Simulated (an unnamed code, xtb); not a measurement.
## CFLiS: which of two structures lies lower

We compare a, a singlet given by its coordinates, with b, a singlet given by its coordinates. Both are isolated molecules in the gas phase, relaxed with r2SCAN-D4/def2-TZVP.

a (Å):

```yaml
atoms:
  - { symbol: C, position_ang: [0.0000, 0.0000, -1.1101] }
  - { symbol: F, position_ang: [0.0000, 0.0000, 2.6655] }
  - { symbol: Li, position_ang: [0.0000, 0.0000, 1.0736] }
  - { symbol: S, position_ang: [0.0000, 0.0000, -2.6290] }
```

Close contacts (Å): C1–Li3 2.18, C1–S4 1.52, F2–Li3 1.59.

b (Å):

```yaml
atoms:
  - { symbol: C, position_ang: [0.1757, -0.6066, -0.3010] }
  - { symbol: F, position_ang: [1.4777, 1.0564, 0.7294] }
  - { symbol: Li, position_ang: [2.1472, -0.0556, -0.2435] }
  - { symbol: S, position_ang: [-1.2998, -0.4591, 0.0837] }
```

Close contacts (Å): C1–Li3 2.05, C1–S4 1.53, F2–Li3 1.62.

**Question.** Estimate which is lower in electronic energy at CCSD(T)/def2-TZVPP, and by roughly how much.

**Answer.** The CCSD(T)/def2-TZVPP calculation puts structure a lower, by 22.0 kJ/mol.

How the difference moves with the method:

| level | geometry | E(b) − E(a) (kJ/mol) | departure from the last row (kJ/mol) | job, with rough time for the two |
| --- | --- | --- | --- | --- |
| r2SCAN-D4/def2-TZVP | r2SCAN-D4/def2-TZVP | −4.1 | −26.1 | optimisation, 18 s |
| HF/def2-TZVPP | r2SCAN-D4/def2-TZVP | +34.2 | +12.2 | part of the CCSD(T) run |
| MP2/def2-TZVPP | r2SCAN-D4/def2-TZVP | +23.3 | +1.3 | part of the CCSD(T) run |
| CCSD(T)/def2-TZVPP | r2SCAN-D4/def2-TZVP | +22.0 |  | single point, 7.4 s |

r2SCAN-D4/def2-TZVP puts the two in the other order. The largest departure from CCSD(T)/def2-TZVPP is that of r2SCAN-D4/def2-TZVP, 26.1 kJ/mol. Levels run at GFN2-xTB geometries aren't shown.

With harmonic frequencies from r2SCAN-D4/def2-TZVP (ideal gas, rigid rotor, one conformer each, 400 K, 1 atm): on the last row, ΔE + ΔZPE = +23.1 kJ/mol. A mode under 50 cm⁻¹ makes harmonic enthalpies and free energies unreliable, so none is given.

The T1 diagnostic of structure b is large, so the coupled-cluster value is less sure. The correlated steps freeze 7 core orbitals; the last core shell of Li is correlated, in a basis made for valence electrons. Codes used: unnamed code; the last row on 2 threads of Arm Neoverse V1 on a shared host.

Timing: 12 timed runs behind this (inputs of 4 atoms), on 2 threads of Arm Neoverse V1. The machines were shared, and the unnamed code was a development build.
